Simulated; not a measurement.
The program was given this input:
Input:
```yaml
crystal:
  periodic: [false, false, false]
  atoms:
    - {symbol: C, position_ang: [-0.18310410, 1.16138186, 0.01505557]}
    - {symbol: S, position_ang: [-0.04796709, -0.56372168, -0.01148952]}
    - {symbol: H, position_ang: [1.29602576, -1.14309776, 0.01927862]}
    - {symbol: H, position_ang: [0.25755768, 1.58118756, 0.93632275]}
    - {symbol: H, position_ang: [0.31251462, 1.61316597, -0.86210237]}
basis:
  gaussian:
    orbitals: cc-pVTZ
total_charge: -1
magnetization: {spin_polarized: false}
correlation: {method: ccsd_t, diis_vectors: 4}
```

Task: What does this run give for the coupled-cluster correlation energy (without the perturbative part), MP2 correlation energy, number of basis functions, total energy, T1 diagnostic?

Result: 
```yaml
coupled-cluster correlation energy (without the perturbative part): -0.4040 Eh
MP2 correlation energy: -0.3761 Eh
number_of_basis_functions: 106
total_energy: -437.5100 Eh
T1 diagnostic: 0.014
```

A gas-phase anion may not be bound at this level; its values then depend on the basis.
